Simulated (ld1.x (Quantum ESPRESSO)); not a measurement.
Scattering properties, TM potential for Po

Po (Z = 84), norm-conserving Troullier–Martins (Kleinman–Bylander form), made with ld1.x (Quantum ESPRESSO) 7.5 (PBE, scalar-relativistic). Core [Xe] 4f14 5d10, reference 6s2 6p4. Waves: 6s (bound): rc 1.95 bohr; 6p (bound): rc 2.35 bohr; 6d channel at -0.05 Ry: rc 2.00 bohr. Local part: all-electron potential smoothed inside 1.60 bohr (lloc = -1). Core correction: none.

The phase is arctan(r·u′/u) with u = r·R(r), unwrapped; energies in Ry, scanned from -3 to 5 Ry. A pole is an energy at which the radial function vanishes at the test radius. The pseudo phase is shifted by a multiple of π to meet the all-electron one at the reference energy, and phase errors are pseudo minus all-electron; the curves can meet again beyond the range given. Levels narrower than the energy grid can be missing from the lists of poles.

| channel | radius (bohr) | reference energy (Ry) | poles, all-electron | poles, pseudo | unbroken range about the reference energy with phases within 0.05 rad | phase error 1 Ry above the reference energy (rad) |
| --- | --- | --- | --- | --- | --- | --- |
| s | 2.56 | -1.24 | -0.13 | -0.14 | below 2.4 | -0.002 |
| p | 2.56 | -0.41 | 1.73 | -1.08, 1.80 | above -0.9 | +0.007 |
| d | 2.56 | -0.05 | -2.35, 4.64 | 0.50 | -1.7 to 0.3 | -2.697 |

Note: ghost states, extra bound levels that the all-electron valence spectrum of the same l lacks: d at -146.7 eV, s at -104.8 eV, p at -14.8 eV. A true bound ghost makes a file unfit for plane-wave use.

Phases in the p channel:

```
E (Ry)  all-electron  pseudo
 -3.00         1.290   4.427
 -2.52         1.248   4.383
 -2.04         1.184   4.314
 -1.56         1.069   4.187
 -1.08         0.812   1.610
 -0.60         0.078   0.083
 -0.12        -0.903  -0.899
  0.36        -1.282  -1.274
  0.84        -1.436  -1.429
  1.32        -1.521  -1.513
  1.80        -1.578  -1.570
  2.28        -1.622  -1.615
  2.76        -1.663  -1.655
  3.24        -1.703  -1.696
  3.72        -1.750  -1.742
  4.20        -1.811  -1.804
  4.68        -1.903  -1.901
```

The phases are scanned on a grid, which can step over a narrow ghost, so a range of agreement may be shorter than given.

Timing: the calculation behind this took 3.1 s (wall time) on one thread (processor not recorded).
